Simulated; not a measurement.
Reactions of C3H6OSSi, SMILES `C=C=C(O)[SiH2]S`.

Computed with an electronic-structure code on PBE0-D4/def2-TZVP structures; ΔE is electronic, products minus reactants. CBS: MP2 limit from def2 TZ/QZ plus the TZ coupled-cluster correction, frozen cores. This one scheme is used for every species. For Ge, Se outer-core shells are correlated without core-valence functions, which leaves a few kJ/mol of doubt a bond. Scalar relativity is left out up to krypton. Each species was taken in one conformer, which may not be the lowest. Close contacts that the SMILES don't draw, and that count in the energies: Cl···B 2.14 Å in `S[SiH2]BCCl`.

Q: Order these by ΔE at CCSD(T)/CBS, lowest first. (An estimate is asked.)
A. `C=C=C(O)[SiH2]S` + `OCO` → `OCO[SiH2]S` + `C=C=CO`
B. `C=C=C(O)[SiH2]S` + `C[SeH]` → `C[Se][SiH2]S` + `C=C=CO`
C. `C=C=C(O)[SiH2]S` + HCl → `C=C=C(O)Cl` + `[SiH3]S`
D. `C=C=C(O)[SiH2]S` + `F[SiH2][GeH3]` → `S[SiH2][SiH2][GeH3]` + `C=C=C(O)F`
E. `C=C=C(O)[SiH2]S` + `ClBCCl` → `S[SiH2]BCCl` + `C=C=C(O)Cl`
F. `C=C=C(O)[SiH2]S` + ethanol → `OCC[SiH2]S` + `C=C=CO`

A: A (-89.4 kJ/mol), B (-63.4 kJ/mol), F (+6.7 kJ/mol), C (+78.8 kJ/mol), E (+172.8 kJ/mol), D (+198.6 kJ/mol).

Largest T1 diagnostic: 0.013, for `C=C=CO`.

Wall-clock times of runs on species here (2 to 13 atoms): PBE0-D4/def2-TZVP relaxation (16 runs), 0.65 s to 2.3 min each on 2 to 4 threads; PBE0-D4/def2-TZVP vibrational analysis (9 runs), 1.5 s to 2.3 min each on 2 threads. They ran on various AMD EPYC, Arm Neoverse and Intel Xeon processors (where recorded). Some hosts were shared, and the program was a development build.
